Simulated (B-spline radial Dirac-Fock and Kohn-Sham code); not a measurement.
# Magnetic form factor of the 6d shell of Rf

System: neutral rutherfordium in the configuration [Rn] 5f14 6d3 7s1 (an excited configuration).

Input of the calculation (task.json; shells as n, l, electrons):

```json
{"items": [{
  "Z": 104,
  "q": 0,
  "cfg": [[1, 0, 2], [2, 0, 2], [2, 1, 6], [3, 0, 2], [3, 1, 6], [3, 2, 10], [4, 0, 2], [4, 1, 6], [4, 2, 10], [4, 3, 14], [5, 0, 2], [5, 1, 6], [5, 2, 10], [5, 3, 14], [6, 0, 2], [6, 1, 6], [6, 2, 3], [7, 0, 1]],
  "A": 267,
  "rrms": 5.9532,
  "do": ["scatter"],
  "s": [0.0, 0.05, 0.1, 0.15, 0.2, 0.25, 0.3, 0.35, 0.4, 0.45, 0.5, 0.6, 0.7, 0.8, 0.9, 1.0, 1.1, 1.2, 1.4, 1.6, 1.8, 2.0, 2.5, 3.0, 3.5, 4.0, 5.0, 6.0],
  "pz": [0, 0.1, 0.2, 0.3, 0.4, 0.5, 0.6, 0.8, 1.0, 1.2, 1.4, 1.6, 1.8, 2.0, 2.5, 3.0, 4.0, 5.0, 7.0, 10.0, 15.0, 20.0, 30.0, 40.0, 60.0, 100.0],
  "hv_scatter": [1000, 2000, 5000, 20000, 50000, 100000, 200000, 500000]
}]}
```

Launch: `python xray_run.py task.json out`

Method: Dirac-Fock orbitals of the configuration average with a finite nucleus. Computed with a B-spline atomic structure program. ⟨j_K⟩ is the integral of the 6d radial density with the spherical Bessel function j_K(4πsr), s = sin θ/λ.

| s (Å⁻¹) | ⟨j0⟩ | ⟨j2⟩ | ⟨j4⟩ |
| --- | --- | --- | --- |
| 0 | 1.0000 | 0.0000 | 0.0000 |
| 0.05 | 0.8293 | 0.0647 | 0.0025 |
| 0.1 | 0.4973 | 0.1645 | 0.0234 |
| 0.15 | 0.2291 | 0.2035 | 0.0577 |
| 0.2 | 0.0736 | 0.1872 | 0.0851 |
| 0.25 | 0.0008 | 0.1470 | 0.0976 |
| 0.3 | -0.0243 | 0.1035 | 0.0973 |
| 0.35 | -0.0260 | 0.0660 | 0.0887 |
| 0.4 | -0.0180 | 0.0375 | 0.0757 |
| 0.45 | -0.0080 | 0.0179 | 0.0613 |
| 0.5 | 0.0008 | 0.0055 | 0.0474 |
| 0.6 | 0.0106 | -0.0040 | 0.0244 |
| 0.7 | 0.0117 | -0.0032 | 0.0096 |
| 0.8 | 0.0085 | 0.0006 | 0.0019 |
| 0.9 | 0.0044 | 0.0039 | -0.0010 |
| 1 | 0.0011 | 0.0056 | -0.0011 |
| 1.1 | -0.0007 | 0.0058 | 0.0001 |
| 1.2 | -0.0013 | 0.0050 | 0.0015 |
| 1.4 | -0.0004 | 0.0024 | 0.0033 |
| 1.6 | 0.0010 | 0.0004 | 0.0033 |

Radial moments of the shell: ⟨r²⟩ = 10.47, ⟨r⁴⟩ = 243.7, ⟨r⁶⟩ = 10920 in powers of bohr.
